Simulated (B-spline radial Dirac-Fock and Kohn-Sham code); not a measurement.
Calculated with a B-spline atomic structure program, using relaxed Dirac-Fock hole states (ΔSCF) with Breit and QED corrections and a finite nucleus. Correlation energy is missing from these numbers.

**Question.** An atom or ion in its tabulated ground configuration has these computed binding energies (the last is its least bound level). Which is it?

| level | binding energy (eV) |
| --- | --- |
| L2 | 25090.2 |
| L3 | 22119.2 |
| M1 | 10584.1 |

**Answer.** Fr⁷⁶⁺: Z = 87 with 11 electrons, [Ne] 3s1.

**Question.** Identify the element and charge state from the binding energies below (tabulated ground configuration; the least bound level is included).

| level | binding energy (eV) |
| --- | --- |
| K | 25017.8 |
| L1 | 4262.7 |
| L2 | 3986.9 |
| L3 | 3828.9 |
| M1 | 1263.5 |
| M3 | 1123.6 |
| M4,5 | 939.2 |

**Answer.** Pd²⁰⁺: Z = 46 with 26 electrons, [Ar] 3d8. The hydrogen-like estimate √(E/Ry) = 42.9 for the K level lies 3.1 below Z (screening lowers it, relativity raises it); the outermost level, at 939.2 eV, fixes the charge.
